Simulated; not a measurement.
Reaction (cleavage of the Al–Al bond): `[BH2][AlH][AlH][CH3]` + `FCS` → `[CH3][AlH][S]CF` + `[BH2][AlH2]`

Program: an electronic-structure code. Geometries: PBE0-D4/def2-TZVP. ΔE: electronic, gas phase. CCSD(T)/CBS adds triple-zeta CCSD(T) − MP2 to the extrapolated MP2 energy (def2 sets, frozen cores). This one scheme is used for every species. DFT in def2-TZVPP. B3LYP here is the variant with VWN-RPA as its local correlation; programs differ in this. One conformer a species, not always the lowest.

```csv
level,ΔE (kJ/mol),difference from CCSD(T)/CBS
PBE-D4,-93.7,17.5
r2SCAN-D4,-108.1,3.1
PBE0-D4,-99.8,11.4
B3LYP-D4,-110.4,0.8
ωB97X-V,-111.0,0.2
ωB97M-V,-119.9,-8.7
B2PLYP,-112.0,-0.8
PBE,-90.7,20.5
r2SCAN,-107.4,3.8
PBE0,-97.3,13.9
B3LYP,-105.5,5.7
HF/def2-TZVPP,-115.5,-4.3
MP2/def2-TZVPP,-120.9,-9.7
SCS-MP2/def2-TZVPP,-117.3,-6.1
CCSD/def2-TZVPP,-107.0,4.2
CCSD(T)/def2-TZVPP,-107.3,3.9
HF/def2-QZVPP,-115.5,-4.3
MP2/def2-QZVPP,-123.2,-12.0
SCS-MP2/def2-QZVPP,-119.8,-8.6
HF/CBS(def2),-115.5,-4.3
MP2/CBS(def2),-124.9,-13.7
CCSD/CBS(def2),-111.0,0.2
CCSD(T)/CBS,-111.2,0
```

Largest T1 diagnostic among the species: 0.013.

The D4 term adds −4.9 kJ/mol with B3LYP and −2.5 kJ/mol with PBE0; it sums over pairs of atoms, weighted by their polarisabilities, and B3LYP, whose exchange is more repulsive, gets the larger term. From PBE to PBE0 (25 % exact exchange), in def2-TZVPP and without D4, ΔE moves by −6.6 kJ/mol.

CCSD(T)/CBS has its own doubt, a few kJ/mol and more with outer-core shells, so smaller differences from it don't rank the levels.

Wall times of runs on species here (6 to 11 atoms): PBE-D4/def2-TZVPP single point (4 runs), 0.7 to 3.8 s each on 2 to 4 threads; B97M-V/def2-TZVPP single point (3 runs), 1.9 to 16 s each on 2 threads; MP2/def2-QZVPP single point (3 runs), 7 to 31 s each on 2 to 4 threads; CCSD(T)/def2-QZVPP single point, 3.7 min on 2 threads. They ran on Arm Neoverse V1 or Intel Xeon Platinum 8488C. The hosts were shared, and the program was a development build.
